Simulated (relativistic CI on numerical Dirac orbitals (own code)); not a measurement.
Forbidden transitions in Fl⁹²⁺

Calculated at this level of theory: Dirac-Coulomb-Breit CI, separate exchange-only KLI orbitals for each configuration, a model potential for QED, unscaled Slater integrals (own radial code, finite nucleus).

CI space (outside the closed core [Ne]): 3s²3p⁶3d⁴, 3s²3p⁵3d⁵, 3s²3p⁴3d⁶, 3s3p⁶3d⁵, 3p⁶3d⁶, 3s²3p⁶3d³4s, 3s3p⁵3d⁶, 3s²3p⁶3d³4p, 3s²3p⁶3d³4d, 3s²3p⁵3d⁴4s, 3s²3p⁶3d³4f, 3s²3p⁶3d²4s², 3s²3p⁶3d²4s4p, 3s²3p⁶3d²4s4d, 3s²3p⁶3d³5s, 3s²3p⁵3d³4s². Levels of other configurations are missing.

```
λ vac (nm)               Lower               Upper  Type   A (s⁻¹)  E lower (eV)  E upper (eV)
    2.1490   3s²3p⁶3d⁴ ³F3 [5]  3s²3p⁶3d⁴ ³F4 [20]    M1  3.89e+08        563.24       1140.17
    2.1801   3s²3p⁶3d⁴ ³F3 [5]  3s²3p⁶3d⁴ ³F2 [19]    M1  1.05e+09        563.24       1131.94
    2.1987   3s²3p⁶3d⁴ ⁵D2 [6]  3s²3p⁶3d⁴ ³D1 [37]    M1  1.53e+09       1075.00       1638.90
    2.2099   3s²3p⁶3d⁴ ⁵D0 [7]  3s²3p⁶3d⁴ ³D1 [37]    M1  1.35e+09       1077.86       1638.90
    2.2346   3s²3p⁶3d⁴ ¹G4 [3]  3s²3p⁶3d⁴ ³F3 [14]    M1  6.98e+08        546.82       1101.65
    2.2395   3s²3p⁶3d⁴ ⁵D2 [6]  3s²3p⁶3d⁴ ⁵D3 [31]    M1  1.85e+09       1075.00       1628.62
    2.2580  3s²3p⁶3d⁴ ³H5 [11]  3s²3p⁶3d⁴ ³H6 [35]    M1  7.08e+08       1085.03       1634.12
    2.2657  3s²3p⁶3d⁴ ¹I6 [12]  3s²3p⁶3d⁴ ³H6 [35]    M1  6.32e+08       1086.90       1634.12
    2.2676   3s²3p⁶3d⁴ ³H4 [8]  3s²3p⁶3d⁴ ⁵D4 [30]    M1  2.11e+09       1078.74       1625.51
    2.2678   3s²3p⁶3d⁴ ⁵D1 [2]   3s²3p⁶3d⁴ ⁵D0 [7]    M1  3.31e+09        531.14       1077.86
    2.2794  3s²3p⁶3d⁴ ⁵D3 [10]  3s²3p⁶3d⁴ ⁵D3 [31]    M1  1.11e+09       1084.70       1628.62
    2.2797   3s²3p⁶3d⁴ ⁵D1 [2]   3s²3p⁶3d⁴ ⁵D2 [6]    M1  2.16e+09        531.14       1075.00
    2.2807   3s²3p⁶3d⁴ ¹D2 [4]  3s²3p⁶3d⁴ ³D1 [15]    M1  1.40e+09        558.50       1102.13
    2.2925  3s²3p⁶3d⁴ ⁵D3 [10]  3s²3p⁶3d⁴ ⁵D4 [30]    M1  6.52e+08       1084.70       1625.51
    2.3036   3s²3p⁶3d⁴ ¹G4 [3]  3s²3p⁶3d⁴ ³H5 [11]    M1  7.66e+08        546.82       1085.03
    2.3215  3s²3p⁶3d⁴ ³G4 [16]  3s²3p⁶3d⁴ ³G5 [36]    M1  6.34e+08       1102.14       1636.20
    2.3309   3s²3p⁶3d⁴ ¹G4 [3]   3s²3p⁶3d⁴ ³H4 [8]    M1  1.51e+09        546.82       1078.74
    2.3343   3s²3p⁶3d⁴ ³P0 [1]   3s²3p⁶3d⁴ ⁵D1 [2]    M1  1.68e+09          0.00        531.14
    2.3562   3s²3p⁶3d⁴ ¹D2 [4]  3s²3p⁶3d⁴ ⁵D3 [10]    M1  6.90e+08        558.50       1084.70
    2.3776   3s²3p⁶3d⁴ ³F3 [5]  3s²3p⁶3d⁴ ⁵D3 [10]    M1  9.53e+08        563.24       1084.70
```

Terms are leading LS components. Brackets give the number of a level in order of energy, since labels repeat. The list gives strong lines, with weight on those to low levels, among the lowest 200 of 2423 levels, so that lines to higher ones, which can be the strongest, are missing. Levels whose partners in the same complex of configurations lie outside the list can be far off, and so can their lines. Rates are taken at the computed energies, electric ones in the length gauge.

At this charge energies of transitions that change n are usually good to better than 1 %, and those within a shell (Δn = 0) to a few per cent.

LS names give the leading component of a level, which can be under half, so a name can repeat, a term be missing and a line seem to break the LS rules.

Run time: the run behind this took 1.9 s of wall time on one thread (processor not recorded).
